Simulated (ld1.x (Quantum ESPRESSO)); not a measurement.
# Configuration tests for U (Z = 92) (TM)

```json
{
 "Element": "uranium (U)",
 "Generator": "ld1.x (Quantum ESPRESSO) 7.5",
 "Type": "norm-conserving Troullier–Martins (Kleinman–Bylander form)",
 "Functional": "PBE",
 "Relativity": "fully relativistic",
 "Frozen core": "[Rn]",
 "Valence charge": "6",
 "Reference configuration": "5f3 6d1 7s2 7p0",
 "Partial waves": "7p (bound, empty): rc 4.15 bohr; 6d (bound): rc 3.55 bohr; 5f (bound): rc 1.50 bohr; 7s (bound): rc 3.00 bohr",
 "Local potential": "the s channel",
 "Core correction": "none"
}
```

Open shells are filled in proportion to 2j + 1 (rel_dist='average').

Energies are relative to the spin-unpolarised reference configuration 5f3 6d1 7s2 7p0; without spin polarisation the order of configurations can differ from experiment. Not all tests gave a result: 3 of 7 tests not solved or not reliable.

| valence configuration | charge | ΔE all-electron (eV) | error AE − PS (meV) |
| --- | --- | --- | --- |
| 5f3 6d2 7s1 7p0 | 0 | 1.968 | +13 |
| 5f2 6d0 7s0 7p0 | +4 | 69.265 | -610 |

(1) What are ΔE and the potential's error for 5f4 6d0 7s2 7p0?

(2) What are ΔE and the potential's error for 5f3 6d1 7s1 7p0?

Results:

(1) ΔE = 0.047 eV all-electron; the error (AE − PS) is -246 meV.

(2) ΔE = 6.715 eV all-electron; the error (AE − PS) is +11 meV.

Timing: the calculation behind this took 3.9 s of wall time on one thread (processor not recorded).
